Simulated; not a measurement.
Relaxation path of H8O3Si3 (intended: SMILES O[SiH2]O[Si@H](O)[SiH3]) (bond Si4-H10 stretched by 0.5 A). Calculation: PBE0/def2-TZVP, restricted as run.

```xyz
14

O     -1.1569    -2.0922     0.0412
Si    -1.7891    -0.5127     0.2704
O     -0.7311     0.4018     1.2817
Si     0.5133     1.0791     0.2930
O     -0.1519     2.0151    -0.9854
Si     1.8912    -0.4856    -0.5272
H     -0.9676    -2.4211     0.9559
H     -3.0955    -0.6207     0.9361
H     -2.0121     0.1277    -1.0360
H      1.6046     2.2685     1.4228
H     -0.6820     2.7173    -0.5310
H      1.1606    -1.3362    -1.4780
H      2.4055    -1.3086     0.5772
H      3.0111     0.1675    -1.2207
```
Charge 0, spin multiplicity 1.

Energy above the end point at the optimiser's evaluations (trial steps that it rejected included):

```
evaluation | kcal/mol
        1 | ############################## 44.03
        3 | ##### 7.97
        5 | ## 2.24
        7 |  0.48
        9 |  0.19
       11 |  0.15
       13 |  0.12
       15 |  0.09
       17 |  0.07
       19 |  0.04
       20 |  0.03
       22 |  0.02
       24 |  0.01
       26 |  0.01
       28 |  0.00
       30 |  0.00
       32 |  0.00
       34 |  0.00
       36 |  0.00
       38 |  0.00
```

Distances along the way (Å):

| evaluation | Si4–H10 | Si4–Si6 | Si2–O3 |
|---|---|---|---|
| 1 | 1.97 | 2.24 | 1.73 |
| 8 | 1.49 | 2.34 | 1.63 |
| 15 | 1.49 | 2.34 | 1.63 |
| 23 | 1.49 | 2.34 | 1.63 |
| 30 | 1.49 | 2.34 | 1.63 |
| 38 | 1.49 | 2.34 | 1.63 |

Outcome: the intended bonds are there; minimum (C1).
